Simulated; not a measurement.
Relaxation of boric acid (multiplicity 1). Method: PBE0/def2-TZVP, unrestricted.

Input:
```yaml
crystal:
  periodic: [false, false, false]
  atoms:
    - { symbol: O, position_ang: [-1.2236, -0.9456, -0.066] }
    - { symbol: B, position_ang: [-0.1084, -0.2216, 0.025] }
    - { symbol: O, position_ang: [-0.1902, 1.1459, 0.1126] }
    - { symbol: O, position_ang: [1.0581, -0.8659, -0.1243] }
    - { symbol: H, position_ang: [-2.0056, -0.4145, 0.004] }
    - { symbol: H, position_ang: [0.6092, 1.6536, 0.1409] }
    - { symbol: H, position_ang: [1.8605, -0.3519, -0.0922] }
basis:
  gaussian: { orbitals: def2-TZVP }
hamiltonian:
  xc: pbe0
magnetization:
  spin_polarized: true
  initial_magnetization: 0
relax:
  f_tol: 0.004
  max_steps: 150
  escape_saddle: false
```

Output:

```
[...]
integrals: 0.04 GiB planned
754 factors; their error is unknown
mean field: 0.59 GiB planned
mean field evaluation 1: about -6856.4718 eV, gradient 5.6e1 eV
mean field evaluation 2: about -6847.7820 eV, gradient 7.5e1 eV
mean field evaluation 4: about -6865.9832 eV, gradient 1.8e0 eV
mean field evaluation 8: about -6866.0079 eV, gradient 2.1e-2 eV
mean field -6866.00785711 eV, -252.3211348016 hartree, gradient 2.1e-5 eV, S^2 0.000000; 0 other end points of the search recorded, 0 dependent functions left out
the calculation of the forces begins
reference -6866.00788234 eV, -252.3211357286 hartree; 16, 16 occupied and 126, 126 virtual orbitals, 754 factors
relax step   1: F+E_penalty+E_count = -6866.00785711 eV  Δ(F+E_penalty+E_count) = +0.000e0 eV  max|allowed force component| = 1.256e0 eV/Å  Δτ_max = 0.0000 Å  (28 SCF iters, accepted)
these checks for a lower state are left out or cut short: starts, cluster_reference, orbital_swaps, neighbouring_geometries, increment
integrals: 0.04 GiB planned
754 factors; their error is unknown
mean field: 0.59 GiB planned
mean field evaluation 16: about -6865.8751 eV, gradient 5.4e0 eV
mean field -6866.05088206 eV, -252.3227159391 hartree, gradient 2.0e-5 eV, S^2 0.000000; 0 other end points of the search recorded, 0 dependent functions left out
the calculation of the forces begins
reference -6866.05090740 eV, -252.3227168704 hartree; 16, 16 occupied and 126, 126 virtual orbitals, 754 factors
relax step   2: F+E_penalty+E_count = -6866.05088206 eV  Δ(F+E_penalty+E_count) = -4.302e-2 eV  max|allowed force component| = 8.330e-1 eV/Å  Δτ_max = 0.0961 Å  (30 SCF iters, accepted)
these checks for a lower state are left out or cut short: starts, cluster_reference, orbital_swaps, neighbouring_geometries, increment
integrals: 0.04 GiB planned
754 factors; their error is unknown
mean field: 0.59 GiB planned
mean field -6866.07748865 eV, -252.3236937134 hartree, gradient 1.3e-5 eV, S^2 0.000000; 0 other end points of the search recorded, 0 dependent functions left out
the calculation of the forces begins
reference -6866.07751397 eV, -252.3236946439 hartree; 16, 16 occupied and 126, 126 virtual orbitals, 754 factors
relax step   3: F+E_penalty+E_count = -6866.07748865 eV  Δ(F+E_penalty+E_count) = -2.661e-2 eV  max|allowed force component| = 2.780e-1 eV/Å  Δτ_max = 0.0518 Å  (31 SCF iters, accepted)
these checks for a lower state are left out or cut short: starts, cluster_reference, orbital_swaps, neighbouring_geometries, increment
integrals: 0.04 GiB planned
754 factors; their error is unknown
mean field: 0.59 GiB planned
mean field evaluation 32: about -6866.0811 eV, gradient 2.4e-1 eV
mean field -6866.08126143 eV, -252.3238323606 hartree, gradient 1.3e-5 eV, S^2 0.000000; 0 other end points of the search recorded, 0 dependent functions left out
the calculation of the forces begins
reference -6866.08128667 eV, -252.3238332882 hartree; 16, 16 occupied and 126, 126 virtual orbitals, 754 factors
relax step   4: F+E_penalty+E_count = -6866.08126143 eV  Δ(F+E_penalty+E_count) = -3.773e-3 eV  max|allowed force component| = 6.871e-2 eV/Å  Δτ_max = 0.0374 Å  (31 SCF iters, accepted)
these checks for a lower state are left out or cut short: starts, cluster_reference, orbital_swaps, neighbouring_geometries, increment
integrals: 0.04 GiB planned
754 factors; their error is unknown
mean field: 0.59 GiB planned
mean field -6866.08231418 eV, -252.3238710485 hartree, gradient 1.3e-5 eV, S^2 0.000000; 0 other end points of the search recorded, 0 dependent functions left out
the calculation of the forces begins
reference -6866.08233947 eV, -252.3238719776 hartree; 16, 16 occupied and 126, 126 virtual orbitals, 754 factors
relax step   5: F+E_penalty+E_count = -6866.08231418 eV  Δ(F+E_penalty+E_count) = -1.053e-3 eV  max|allowed force component| = 6.963e-3 eV/Å  Δτ_max = 0.0149 Å  (32 SCF iters, accepted)
these checks for a lower state are left out or cut short: starts, cluster_reference, orbital_swaps, neighbouring_geometries, increment
integrals: 0.04 GiB planned
754 factors; their error is unknown
mean field: 0.59 GiB planned
mean field -6866.08233151 eV, -252.3238716851 hartree, gradient 1.7e-5 eV, S^2 0.000000; 0 other end points of the search recorded, 0 dependent functions left out
the calculation of the forces begins
reference -6866.08235680 eV, -252.3238726145 hartree; 16, 16 occupied and 126, 126 virtual orbitals, 754 factors
relax step   6: F+E_penalty+E_count = -6866.08233151 eV  Δ(F+E_penalty+E_count) = -1.732e-5 eV  max|allowed force component| = 1.834e-3 eV/Å  Δτ_max = 0.0027 Å  (24 SCF iters, accepted)
integrals: 0.04 GiB planned
754 factors; their error is unknown
mean field: 0.59 GiB planned
mean field evaluation 64: about -6866.0823 eV, gradient 1.4e-4 eV
mean field -6866.08233151 eV, -252.3238716851 hartree, gradient 1.8e-5 eV, S^2 0.000000; 1 other end points of the search recorded, 0 dependent functions left out
the calculation of the forces begins
reference -6866.08235680 eV, -252.3238726145 hartree; 16, 16 occupied and 126, 126 virtual orbitals, 754 factors
Total energy: -6866.08235680 eV, -252.3238726145 hartree
Atom 0 at    -1.233896    -0.951590    -0.059171 Å, force    -0.000585    -0.001834    -0.000599 eV/Å
Atom 1 at    -0.096566    -0.206877    -0.017726 Å, force     0.001260     0.001813    -0.000058 eV/Å
Atom 2 at    -0.214621     1.157662     0.119176 Å, force    -0.000309    -0.001795     0.000547 eV/Å
Atom 3 at     1.083033    -0.890241    -0.117407 Å, force    -0.001156     0.000276     0.000911 eV/Å
Atom 4 at    -2.018306    -0.404890     0.015942 Å, force     0.000093     0.001100     0.000136 eV/Å
Atom 5 at     0.607664     1.647074     0.144766 Å, force     0.000153     0.000305    -0.000399 eV/Å
Atom 6 at     1.872692    -0.351138    -0.085581 Å, force     0.000545     0.000135    -0.000539 eV/Å
Dipole moment:     0.303684     0.551276     0.045996 e Å
```

Vibrations at the relaxed geometry, end of the output:

```
the calculation of the forces begins
reference -6866.08234442 eV, -252.3238721597 hartree; 16, 16 occupied and 126, 126 virtual orbitals, 754 factors
Total energy: -6866.08234497 eV, -252.3238721801 hartree
Atom 0 at    -1.233896    -0.951590    -0.059171 Å, force    -0.000499    -0.001747    -0.000593 eV/Å
Atom 1 at    -0.096566    -0.206877    -0.017726 Å, force     0.001309     0.001508    -0.000090 eV/Å
Atom 2 at    -0.214621     1.157662     0.119176 Å, force    -0.000115    -0.001969     0.000525 eV/Å
Atom 3 at     1.083033    -0.890241    -0.117407 Å, force    -0.001462     0.000558     0.000948 eV/Å
Atom 4 at    -2.018306    -0.404890     0.015942 Å, force     0.000096     0.001085     0.000135 eV/Å
Atom 5 at     0.607664     1.647074     0.144766 Å, force     0.000073     0.000523    -0.000376 eV/Å
Atom 6 at     1.872692    -0.351138    -0.085581 Å, force     0.000597     0.000042    -0.000549 eV/Å
Dipole moment:     0.303683     0.551275     0.045996 e Å
Vibrations: 293.43 443.45 458.42 475.21 523.13 676.67 886.73 939.44 1020.96 1035.29 1436.06 1497.02 3912.52 3924.04 3939.26 cm⁻¹, zero-point energy 1.330452 eV
```

Outcome: the intended bonds are there; a local minimum, the planar Cs conformer with two OH hydrogens turned towards each other. The energy, dipole and vibrations are this conformer's; the lowest form of boric acid is the C3h one, which has no dipole. No other multiplicity that converged ends lower. <S²> = 0.00. Bonds are judged by distance (1.2 times the sum of covalent radii, 1.32 for bridging hydrogen, 1.5 where pieces are held stiffly; atoms across a flat four-ring of two O, N, S or halogen bridges, and doubly bridged s-block atoms, are not joined).
